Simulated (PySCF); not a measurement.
Geometries of 3 isomers of C4H9FGe, from PBE0-D3(BJ)/def2-SVP geometry optimisation, gas phase in PySCF. One conformer each, no zero-point energy, no frequencies.

**Question.** Which isomer lies lowest at this level?
A.
```xyz
15
angstrom
C      2.116    0.060    0.041
Ge     0.462   -0.099   -0.971
C     -0.948   -1.234   -0.153
C     -1.501    0.038    0.505
F     -0.862    0.200    1.727
C     -0.999    1.138   -0.440
H      2.734   -0.842   -0.079
H      2.699    0.929   -0.296
H      1.864    0.185    1.103
H      0.734   -0.274   -2.482
H     -0.719   -2.038    0.560
H     -1.632   -1.616   -0.926
H     -2.587    0.040    0.715
H     -1.694    1.297   -1.278
H     -0.807    2.097    0.061
```
B.
```xyz
15
angstrom
F     -0.002   -0.822   -1.979
C      0.206   -1.039   -0.623
C      1.045    0.117   -0.091
C      0.244    1.422   -0.184
Ge    -1.612    0.855    0.176
C     -1.153   -1.063    0.061
H      0.740   -2.001   -0.529
H      1.306   -0.106    0.958
H      1.992    0.171   -0.651
H      0.606    2.190    0.513
H      0.299    1.840   -1.201
H     -2.116    1.247    1.580
H     -2.628    1.330   -0.877
H     -1.863   -1.679   -0.507
H     -1.066   -1.484    1.074
```
C.
```xyz
15
angstrom
C     -1.551    1.338   -0.439
C     -0.934    0.203   -0.090
C     -1.432   -1.162   -0.457
Ge     0.708    0.345    0.937
C      2.267   -0.295   -0.022
F      0.937    2.066    1.192
H     -2.476    1.325   -1.030
H     -1.157    2.316   -0.145
H     -2.359   -1.110   -1.049
H     -1.639   -1.770    0.441
H     -0.685   -1.720   -1.047
H      0.591   -0.275    2.345
H      3.180   -0.120    0.564
H      2.176   -1.374   -0.215
H      2.353    0.230   -0.985
```

**Answer.** C. That is `C=[C](C)[Ge@@H]([CH3])[F]`, 8.9 kcal/mol below the next.

```csv
SMILES,atoms numbered as above,E (Eh),relative (kcal/mol),relative (kJ/mol),dipole (D)
C=[C](C)[Ge@@H]([CH3])[F],[CH2:1]=[C:2]([CH3:3])[Ge@@H:4]([CH3:5])[F:6],-2333.71626,0.0,0.0,2.64
F[C@H]1C[CH2][GeH2][CH2]1,[F:1][C@H:2]1[CH2:3][CH2:4][GeH2:5][CH2:6]1,-2333.70210,8.9,37.2,1.64
[CH3][Ge@H]1[CH2][C@@H](F)[CH2]1,[CH3:1][Ge@H:2]1[CH2:3][C@@H:4]([F:5])[CH2:6]1,-2333.68083,22.2,93.0,1.24
```

As drawn, the lowest has a C=C bond outside aromatic rings, which the highest lacks; the highest has a four-membered ring, which the lowest lacks.

Timing: 3 timed runs behind this (PBE0-D3(BJ)/def2-SVP geometry optimisation; inputs of 15 atoms) took 78 s to 2.3 min of wall time each, on one thread of Arm Neoverse N1 or Arm Neoverse V2 (where recorded). Some hosts were shared, so the times are rough.
